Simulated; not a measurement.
Reactions of `CO[SiH](O)S`.

Computed with an electronic-structure code on PBE0-D4/def2-TZVP structures; ΔE is electronic, products minus reactants. CCSD(T)/CBS is the MP2 limit (def2-TZVPP, def2-QZVPP) plus CCSD(T) − MP2 in def2-TZVPP, frozen cores. This one scheme is used for every species. DFT in def2-TZVPP. For Br, Ga outer-core shells are correlated without core-valence functions, which leaves a few kJ/mol of doubt a bond. Scalar relativity is left out up to krypton. Each species was taken in one conformer, which may not be the lowest. Close contacts that the SMILES don't draw, and that count in the energies: O···B 1.68 Å in `BCO`.

```json
{"reaction": "`CO[SiH](O)S` + NH₃ → `N[SiH](O)S` + CH₃OH", "ωB97X-V (eV)": "0.48", "MP2/CBS(def2) (eV)": "0.49", "CCSD/CBS(def2) (eV)": "0.48", "CCSD(T)/CBS(def2) (eV)": "0.49"}
{"reaction": "`CO[SiH](O)S` + SiH₄ → `CO[SiH](O)[SiH3]` + H₂S", "ωB97X-V (eV)": "0.78", "MP2/CBS(def2) (eV)": "0.90", "CCSD/CBS(def2) (eV)": "0.80", "CCSD(T)/CBS(def2) (eV)": "0.80"}
{"reaction": "`CO[SiH](O)S` + `[OH][Ga]([SH])[Br]` → `C[O][Ga]([SH])[Br]` + `O[SiH](O)S`", "ωB97X-V (eV)": "-0.01", "MP2/CBS(def2) (eV)": "-0.02", "CCSD/CBS(def2) (eV)": "-0.02", "CCSD(T)/CBS(def2) (eV)": "-0.02"}
{"reaction": "`CO[SiH](O)S` + H₂O → `O[SiH](O)S` + CH₃OH", "ωB97X-V (eV)": "0.02", "MP2/CBS(def2) (eV)": "0.07", "CCSD/CBS(def2) (eV)": "0.05", "CCSD(T)/CBS(def2) (eV)": "0.06"}
{"reaction": "`CO[SiH](O)S` + H₂S → `O[SiH](S)S` + CH₃OH", "ωB97X-V (eV)": "0.51", "MP2/CBS(def2) (eV)": "0.46", "CCSD/CBS(def2) (eV)": "0.52", "CCSD(T)/CBS(def2) (eV)": "0.49"}
{"reaction": "`CO[SiH](O)S` + BH₃ → `B[SiH](O)OC` + H₂S", "ωB97X-V (eV)": "0.93", "MP2/CBS(def2) (eV)": "1.06", "CCSD/CBS(def2) (eV)": "0.94", "CCSD(T)/CBS(def2) (eV)": "0.95"}
{"reaction": "`CO[SiH](O)S` + PH₃ → `O[SiH](P)S` + CH₃OH", "ωB97X-V (eV)": "0.94", "MP2/CBS(def2) (eV)": "0.92", "CCSD/CBS(def2) (eV)": "0.96", "CCSD(T)/CBS(def2) (eV)": "0.93"}
{"reaction": "`CO[SiH](O)S` + `CSC` → `CCSC` + `O[SiH](O)S`", "ωB97X-V (eV)": "-0.53", "MP2/CBS(def2) (eV)": "-0.66", "CCSD/CBS(def2) (eV)": "-0.59", "CCSD(T)/CBS(def2) (eV)": "-0.60"}
{"reaction": "`CO[SiH](O)S` + `BCO` → `OC[SiH](O)S` + `BOC`", "ωB97X-V (eV)": "-0.31", "MP2/CBS(def2) (eV)": "-0.26", "CCSD/CBS(def2) (eV)": "-0.31", "CCSD(T)/CBS(def2) (eV)": "-0.30"}
```

Largest T1 diagnostic: 0.014, for `BOC`.

Wall times of runs on species here (3 to 13 atoms): PBE0-D4/def2-TZVPP single point (21 runs), 0.2 to 7.5 s each on 2 to 4 threads; CCSD(T)/def2-QZVPP single point (7 runs), 1.4 to 87 s each on 2 threads; MP2/def2-QZVPP single point (14 runs), 5 to 38 s each on 2 to 4 threads, plus one NVIDIA H100 GPU for one of the runs; PBE0-D4/def2-TZVP vibrational analysis (18 runs), 0.8 s to 4.1 min each on 2 to 4 threads, plus one NVIDIA H100 GPU for one of the runs. They ran on various AMD EPYC, Arm Neoverse and Intel Xeon processors (where recorded). Some hosts and some GPUs were shared, and the program was a development build.
